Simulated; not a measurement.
Calculated with an electronic-structure code (gas phase, PBE0-D4/def2-TZVP geometries, no zero-point term in ΔE). CBS: MP2 limit from def2 TZ/QZ plus the TZ coupled-cluster correction, frozen cores. DFT in def2-TZVPP. B3LYP here is the variant with VWN-RPA as its local correlation; programs differ in this. Each species was taken in one conformer, which may not be the lowest.

`FC1=C([SiH3])N1` + `CO[SiH](O)F` → `CO[SiH](F)O[SiH3]` + `FC1=CN1`  (ligand exchange at the Si–C bond)

```tsv
level	ΔE (kJ/mol)	difference from CCSD(T)/CBS
PBE-D4	-43.8	17.9
r2SCAN-D4	-52.6	9.1
PBE0-D4	-52.5	9.2
B3LYP-D4	-60.0	1.7
ωB97X-V	-63.2	-1.5
ωB97M-V	-61.5	0.2
B2PLYP	-59.1	2.6
PBE	-42.5	19.2
r2SCAN	-52.1	9.6
PBE0	-51.3	10.4
B3LYP	-58.0	3.7
HF/def2-TZVPP	-79.9	-18.2
MP2/def2-TZVPP	-58.7	3.0
SCS-MP2/def2-TZVPP	-63.7	-2.0
CCSD/def2-TZVPP	-65.6	-3.9
CCSD(T)/def2-TZVPP	-60.7	1.0
HF/def2-QZVPP	-82.1	-20.4
MP2/def2-QZVPP	-60.0	1.7
SCS-MP2/def2-QZVPP	-65.0	-3.3
HF/CBS(def2)	-82.4	-20.7
MP2/CBS(def2)	-59.7	2.0
CCSD/CBS(def2)	-66.6	-4.9
CCSD(T)/CBS	-61.7	0
```

Largest T1 diagnostic among the species: 0.014.

In def2-TZVPP, CCSD(T) changes the Hartree–Fock value by +19.1 kJ/mol (the triples alone add +4.9 kJ/mol) and MP2 changes it by +21.2 kJ/mol. From PBE to PBE0 (25 % exact exchange), in def2-TZVPP and without D4, ΔE moves by −8.8 kJ/mol.

CCSD(T)/CBS has its own doubt, a few kJ/mol and more with outer-core shells, so smaller differences from it don't rank the levels.

Wall times of runs on species here (6 to 13 atoms): PBE-D4/def2-TZVPP single point (4 runs), 1.2 to 4 s each on 2 to 4 threads, plus one NVIDIA H100 GPU for one of the runs; PBE0-D4/def2-TZVP vibrational analysis (3 runs), 35 s to 3 min each on 2 to 4 threads. They ran on various AMD EPYC and Arm Neoverse processors (where recorded). Some hosts and some GPUs were shared, so the times are rough. The program was a development build.
